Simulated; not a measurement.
Gas-phase electronic energies from the program, PBE0-D4/def2-TZVP geometries. CBS: MP2 limit from def2 TZ/QZ plus the TZ coupled-cluster correction, frozen cores. One conformer a species, not always the lowest.

Reaction (redistribution): `CN[SiH2]OC` + `CO[Si](N)(F)Cl` → `CN[SiH](Cl)OC` + `CO[SiH](N)F`

| species | MP2/def2-TZVPP energy (Eh) |
| --- | --- |
| `CN[SiH2]OC` | -500.30398 |
| `CO[Si](N)(F)Cl` | -1019.49702 |
| `CN[SiH](Cl)OC` | -959.48066 |
| `CO[SiH](N)F` | -560.32345 |

(1) Work out ΔE.

Largest T1 diagnostic among the species: 0.011.

## Answers

(1) ΔE = (-959.48066) + (-560.32345) − (-500.30398) − (-1019.49702) = -0.00311 Eh = -8.2 kJ/mol. CCSD(T)/CBS gives -8.5 kJ/mol.

Wall times of runs on species here: PBE0-D4/def2-TZVP vibrational analysis (2 runs), 87 s to 2.9 min each. They ran on 4 threads of Arm Neoverse V2 (where recorded). Some shared hosts; development build.
